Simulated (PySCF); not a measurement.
These 2 structures share the formula C4H6S2Si. Computed with PySCF, PBE0-D3(BJ)/def2-SVP geometry optimisation, gas phase. Energies are electronic, without zero-point or thermal terms, for one conformer each. No frequencies were run at this level. Point groups hold within 0.08 Å.

Question: Rank from lowest to highest electronic energy at this level (kcal/mol).
A. `[SiH3:1][S:2][c:3]1[cH:4][cH:5][s:6][cH:7]1` with Si1–S2–C3–C4 -178°
B. `[SiH3:1][S:2][c:3]1[cH:4][cH:5][cH:6][s:7]1` with Si1–S2–C3–C4 -177°

Answer: A (0.0), B (0.8).

Neighbours under 2.5 kcal/mol apart ([SiH3]Sc1ccsc1 and [SiH3]Sc1cccs1) can change places with a better method, another conformer or zero-point energy.

```csv
SMILES,E (Eh),E rel (kcal/mol),dipole (D),point group,"A, B, C (MHz)"
[SiH3]Sc1ccsc1,-1240.88780,0.0,0.66,near Cs,"3622, 868.0, 706.2"
[SiH3]Sc1cccs1,-1240.88652,0.8,0.87,near Cs,"3424, 1031, 800.1"
```

Question: How do the relative energies change in single points at PBE0/pcSseg-1 (no added dispersion term) on the same geometries?

Answer: 
```tsv
SMILES	PBE0-D3(BJ)/def2-SVP (kcal/mol)	PBE0/pcSseg-1 (kcal/mol)	shift
[SiH3]Sc1ccsc1	0.0	0.0	0.0
[SiH3]Sc1cccs1	0.8	1.5	+0.7
```

Each column counts from its own lowest isomer. The order is unchanged; the largest shift is 0.7 kcal/mol.

Wall times with 13 atoms in the input: PBE0/pcSseg-1 NMR shielding (2 runs), 20 to 22 s each; PBE0-D3(BJ)/def2-SVP geometry optimisation (2 runs), 48 to 52 s each. They ran on one thread (processor not recorded). The times give a sense of scale, and aren't a controlled comparison.
